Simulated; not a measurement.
Reaction (substitution at a C–Si bond): `O=C[SiH2][CH2][InH2]` + NH₃ → `NC=O` + `[SiH3][CH2][InH2]`

Gas-phase electronic energies from the program, PBE0-D4/def2-TZVP geometries. CCSD(T)/CBS adds triple-zeta CCSD(T) − MP2 to the extrapolated MP2 energy (def2 sets, frozen cores). This one scheme is used for every species. Functionals use def2-TZVPP. B3LYP here is the variant with VWN-RPA as its local correlation; programs differ in this. def2 core potentials past Kr. For In outer-core shells are correlated without core-valence functions, which leaves a few kJ/mol of doubt a bond. One conformer a species, not always the lowest.

```tsv
level	ΔE (kcal/mol)
ωB97X-V	-15.1
PBE	-15.9
PBE0	-16.3
B3LYP	-15.8
CCSD(T)/def2-TZVPP	-12.6
HF/def2-QZVPP	-16.5
HF/CBS(def2)	-16.5
CCSD/CBS(def2)	-12.1
```

Question: What does CCSD(T)/CBS give? (An estimate is asked.)

Answer: The calculation gave: -11.9 kcal/mol. The listed levels differ from it by -3.2, -4.0, -4.4, -3.9, -0.7, -4.6, -4.6, -0.2 kcal/mol.

Largest T1 diagnostic among the species: 0.016.

In def2-TZVPP, CCSD(T) changes the Hartree–Fock value by +4.0 kcal/mol (the triples alone add +0.2 kcal/mol) and MP2 changes it by +2.9 kcal/mol. The D4 term adds +0.9 kcal/mol with B3LYP and +0.6 kcal/mol with PBE0; it sums over pairs of atoms, weighted by their polarisabilities, and B3LYP, whose exchange is more repulsive, gets the larger term.

CCSD(T)/CBS has its own doubt, a few kJ/mol and more with outer-core shells, so smaller differences from it don't rank the levels.

Wall times of runs on species here (4 to 12 atoms): PBE0-D4/def2-TZVPP single point (4 runs), 0.3 to 4.9 s each on 2 to 4 threads, plus one NVIDIA H100 GPU for one of the runs; PBE0-D4/def2-TZVP relaxation (4 runs), 1.9 to 96 s each on 2 to 4 threads, plus one NVIDIA H100 GPU for one of the runs. They ran on various AMD EPYC and Arm Neoverse processors. The hosts and some GPUs were shared with other jobs. The program was a development build.
